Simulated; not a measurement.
Values are calculated unless marked as measured or tabulated.
The astatine anion At-, [Rn], held by a Watson sphere: a shell of charge +1 at radius R that stands for the Madelung well of a crystal (potential energy -1/R inside, -1/r outside, in hartree with lengths in bohr). Code: a radial shooting solver on a logarithmic mesh with Libxc functionals. Model: scalar-relativistic Kohn-Sham, PBEsol, spin-unpolarised, spherical densities, finite nucleus; Fermi nuclear charge, rms radius of each element as measured or else 0.836 A^(1/3) + 0.57 fm. Response by self-consistent Sternheimer equations with the Hartree and adiabatic LDA kernel, the relativistic mass of each level held fixed and spin-orbit coupling left out. The sphere does not respond.

| R (bohr) | e(5d) (eV) | e(6s) (eV) | e(6p) (eV) | <r> 6p (bohr) | sum of <r^2> (bohr^2) | X-ray form factor at sin(theta)/lambda = 0.3 1/angstrom | alpha (bohr^3) |
|---|---|---|---|---|---|---|---|
| 3.2 | -38.614 | -18.942 | -6.750 | 2.697 | 87.09 | 63.659 | 49.81 |
| 3.88 | -38.059 | -18.235 | -6.111 | 2.760 | 89.79 | 63.682 | 58.42 |
| 4.22 | -37.790 | -17.919 | -5.800 | 2.783 | 90.86 | 63.688 | 62.65 |
| 4.28 | -37.743 | -17.866 | -5.746 | 2.786 | 91.03 | 63.689 | 63.38 |
| 4.9 | -37.275 | -17.348 | -5.221 | 2.816 | 92.50 | 63.694 | 70.50 |
| 6.24 | -36.397 | -16.433 | -4.286 | 2.849 | 94.35 | 63.697 | 82.54 |

Run times: 6 timed runs behind this took 0.21 to 0.23 s of wall time each (median 0.22 s), on one thread of Arm Neoverse V2. The hosts were shared, so the times are rough.
